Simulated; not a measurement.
The numbers below are computed, except where a source is named.
At2+, 83 electrons, occupied as [Hg] 6p3. Level of theory: Dirac Kohn-Sham, PBE, spin-unpolarised, spherical densities, point nucleus; open shells fill j = l - 1/2 first (a radial shooting solver on a logarithmic mesh with Libxc functionals).

Unscreened Slater integrals over Kohn-Sham orbitals (hartree). Large and small components are both included.

integral,value
"F0(6p3/2,6p3/2)",0.36866
"F2(6p3/2,6p3/2)",0.20174
"F0(6p3/2,6p1/2)",0.38747
"G2(6p3/2,6p1/2)",0.20440
"F0(6p3/2,6s1/2)",0.40922
"G1(6p3/2,6s1/2)",0.24366
"F0(6p3/2,5d5/2)",0.45273
"F2(6p3/2,5d5/2)",0.14323
"G1(6p3/2,5d5/2)",0.048318
"G3(6p3/2,5d5/2)",0.043473
"F0(6p1/2,6p1/2)",0.41089
"F0(6p1/2,6s1/2)",0.43877
"G1(6p1/2,6s1/2)",0.29624
"F0(6p1/2,5d5/2)",0.49748
"G3(6p1/2,5d5/2)",0.064992
"F0(6s1/2,6s1/2)",0.47525
"F0(6s1/2,5d5/2)",0.55981
"G2(6s1/2,5d5/2)",0.11379
"F0(5d5/2,5d5/2)",0.79367
"F2(5d5/2,5d5/2)",0.41801
"F4(5d5/2,5d5/2)",0.28127

Time and hardware: the run behind this took 0.26 s on one thread (processor not recorded).
